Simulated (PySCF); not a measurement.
F₃H₃O₃Si₂, SMILES O[Si](O)(O)[Si](F)(F)F. Atoms are numbered in the order given.

```xyz
11

Si     0.0000     0.0000     1.1337
F      1.4137     0.4740     1.7467
F     -1.1173     0.9873     1.7467
F     -0.2964    -1.4613     1.7467
Si     0.0000     0.0000    -1.1916
O      0.7727     1.3469    -1.7319
O     -1.5528    -0.0043    -1.7319
O      0.7801    -1.3426    -1.7319
H      1.7222     1.4179    -1.5952
H     -2.0891     0.7825    -1.5952
H      0.3669    -2.2005    -1.5952
```

Coordinates come from a PBE0-D3(BJ)/def2-SVP optimisation. The structure was generated by enumeration, and PubChem lists no compound with its InChIKey, so it may never have been made. Other conformers were not sampled.

Method: PBE0/def2-TZVP (PySCF).

Atomic charges (e):

```json
[
 {"atom": "Si1", "Löwdin": "-0.11", "IAO": "1.47", "meta-Löwdin": "1.36"},
 {"atom": "F2", "Löwdin": "0.01", "IAO": "-0.53", "meta-Löwdin": "-0.49"},
 {"atom": "F3", "Löwdin": "0.01", "IAO": "-0.53", "meta-Löwdin": "-0.49"},
 {"atom": "F4", "Löwdin": "0.01", "IAO": "-0.53", "meta-Löwdin": "-0.49"},
 {"atom": "Si5", "Löwdin": "-0.24", "IAO": "1.38", "meta-Löwdin": "1.27"},
 {"atom": "O6", "Löwdin": "-0.08", "IAO": "-0.81", "meta-Löwdin": "-0.75"},
 {"atom": "O7", "Löwdin": "-0.08", "IAO": "-0.81", "meta-Löwdin": "-0.75"},
 {"atom": "O8", "Löwdin": "-0.08", "IAO": "-0.81", "meta-Löwdin": "-0.75"},
 {"atom": "H9", "Löwdin": "0.19", "IAO": "0.39", "meta-Löwdin": "0.37"},
 {"atom": "H10", "Löwdin": "0.19", "IAO": "0.39", "meta-Löwdin": "0.37"},
 {"atom": "H11", "Löwdin": "0.19", "IAO": "0.39", "meta-Löwdin": "0.37"}
]
```

Computed Mayer and Wiberg (Löwdin basis) orders of the bonds:
```
bond     Mayer  Wiberg
-------  -----  ------
Si1–F2    1.11    1.72
Si1–F3    1.11    1.72
Si1–F4    1.11    1.72
Si1–Si5   0.87    0.92
Si5–O6    1.22    1.69
Si5–O7    1.22    1.69
Si5–O8    1.22    1.69
O6–H9     0.86    1.01
O7–H10    0.86    1.01
O8–H11    0.86    1.01
```
